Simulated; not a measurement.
The thorium ion Th+, 89 electrons, occupied as [Rn] 6d1 7s2 (the NIST ground configuration). Method: Dirac Kohn-Sham, exchange-only PBE, spin-unpolarised, spherical densities, finite nucleus; open shells fill j = l - 1/2 first; Fermi nuclear charge, rms radius 5.7848 fm; computed with a radial shooting solver on a logarithmic mesh with Libxc functionals.

Unscreened Slater integrals over Kohn-Sham orbitals (hartree). Large and small components are both included. Empty in this configuration: 6d5/2.

integral,value
"F0(6d3/2,6d3/2)",0.31820
"F2(6d3/2,6d3/2)",0.16781
"F0(6d3/2,7s1/2)",0.26437
"G2(6d3/2,7s1/2)",0.094671
"F0(6d3/2,6p3/2)",0.36919
"F2(6d3/2,6p3/2)",0.17797
"G1(6d3/2,6p3/2)",0.20012
"G3(6d3/2,6p3/2)",0.12510
"F0(6d3/2,6p1/2)",0.37998
"G1(6d3/2,6p1/2)",0.16006
"F0(6d3/2,6d5/2)",0.31126
"F2(6d3/2,6d5/2)",0.16380
"G2(6d3/2,6d5/2)",0.16348
"G4(6d3/2,6d5/2)",0.10864
"F0(7s1/2,7s1/2)",0.23675
"F0(7s1/2,6p3/2)",0.28680
"G1(7s1/2,6p3/2)",0.033661
"F0(7s1/2,6p1/2)",0.29138
"G1(7s1/2,6p1/2)",0.021392
"F0(7s1/2,6d5/2)",0.26093
"G2(7s1/2,6d5/2)",0.10065
"F0(6p3/2,6p3/2)",0.46539
"F2(6p3/2,6p3/2)",0.25459
"F0(6p3/2,6p1/2)",0.49150
"G2(6p3/2,6p1/2)",0.25569
"F0(6p3/2,6d5/2)",0.35777
"F2(6p3/2,6d5/2)",0.16771
"G1(6p3/2,6d5/2)",0.18093
"G3(6p3/2,6d5/2)",0.11340
"F0(6p1/2,6p1/2)",0.52473
"F0(6p1/2,6d5/2)",0.36733
"G3(6p1/2,6d5/2)",0.089565
"F0(6d5/2,6d5/2)",0.30483
"F2(6d5/2,6d5/2)",0.16054
"F4(6d5/2,6d5/2)",0.10660

Timing: the calculation behind this took 0.17 s (wall time) on one thread (processor not recorded).
